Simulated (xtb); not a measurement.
Input for xtb:
```
$ xtb mol.xyz --gfn 2 --uhf 1 --opt vtight --json

# file mol.xyz
4

F     -0.83765017    -1.03070142    -0.07356207
C     -0.07733481     0.03913461     0.19555491
F     -0.73189916     1.12393810    -0.13291160
Cl     1.56486972    -0.16261261    -0.07232924
```

Problem. What does this run give for the total energy at the end of the optimisation, dipole moment?

Solution. 
```yaml
total_energy_at_the_end_of_the_optimisation: -16.0707 Eh
dipole_moment: 1.39 D
```
